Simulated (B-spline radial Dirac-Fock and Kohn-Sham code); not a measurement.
## Md³⁺: non-radiative channels of the N2 vacancy

System: mendelevium as Md³⁺ in the configuration [Rn] 5f10 7s2 (not the ground configuration).

The computed values come from a radial finite-basis atomic code: a relativistic independent-particle model: LDA orbitals of the hole state, radiative multipoles to third order, Auger rates from the Coulomb interaction with a continuum orbital, Dirac-Fock energies. Kinetic energies are configuration averages from the vacuum level; the two-hole energies are estimated from single-hole states.

| transition | kinetic energy (eV) | width (meV) | share (%) |
| --- | --- | --- | --- |
| N2-N4N7 | 15.42 | 1440 | 12.4 |
| N2-N3O3 | 28.24 | 327 | 2.8 |
| N2-N5N6 | 67.33 | 1090 | 9.4 |
| N2-N5N7 | 89.21 | 300 | 2.6 |
| N2-N4O1 | 154.5 | 739 | 6.4 |
| N2-N3O4 | 157.6 | 212 | 1.8 |
| N2-N3O5 | 173.8 | 295 | 2.5 |
| N2-N5O1 | 224.9 | 114 | 1.0 |
| N2-N4O2 | 241.9 | 620 | 5.4 |
| N2-N5O2 | 311.6 | 506 | 4.4 |
| N2-N3O7 | 321.6 | 119 | 1.0 |
| N2-N4O3 | 346.5 | 636 | 5.5 |
| N2-N4O4 | 477.1 | 329 | 2.8 |
| N2-N4O5 | 492.5 | 442 | 3.8 |
| N2-N6N7 | 505.7 | 203 | 1.8 |
| N2-N4P1 | 583.4 | 153 | 1.3 |
| N2-N4O7 | 640.5 | 208 | 1.8 |
| N2-N6O1 | 646.1 | 122 | 1.1 |
| N2-N6O2 | 733.4 | 434 | 3.7 |
| N2-N7O2 | 752.1 | 654 | 5.6 |
| N2-N6O4 | 968.5 | 142 | 1.2 |
| N2-N6O5 | 984.2 | 147 | 1.3 |
| N2-N7O4 | 987.2 | 318 | 2.7 |
| N2-O2O5 | 1215.6 | 117 | 1.0 |

Coster-Kronig rates are the weakest part of this model and often come out 1.5 to 2.5 times too large. The listed channels hold 83 % of the non-radiative rate. Summed by principal shells, of 11.6 eV in all: NNO 60.4 %, NNN 26.6 %, NNP 6.7 %, NOO 4.9 %, NOP 0.9 %, NNQ 0.4 %.
